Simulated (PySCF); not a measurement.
H3P2, doublet, geometry from GFN2-xTB.

PySCF was given this input:
```python
from pyscf import gto, scf, dft

mol = gto.M(
    atom='''
P     0.91132207   -0.43419083    0.44848535
P    -0.83945394    0.33421071   -0.48019854
H     1.71456172    0.57131463   -0.10152077
H    -1.06154102    1.41633629    0.37351990
H    -1.73104269   -0.48794896    0.20369883
''',
    basis='3-21g',
    spin=1,
    verbose=4,
)

mf = dft.UKS(mol)
mf.xc = 'tpss'
mf.kernel()
mf.analyze()
```

### Question
What does this run give for the HOMO energy, total energy, number of basis functions, <S^2>, dipole moment?

### Answer

```
Item                              Value
-------------------------  ------------
HOMO energy                    -5.55 eV
total energy               -680.9933 Eh
number of basis functions            32
<S^2>                             0.752
dipole moment                    1.37 D
```

These values belong to the state on which the SCF converged, which isn't shown to be the lowest.
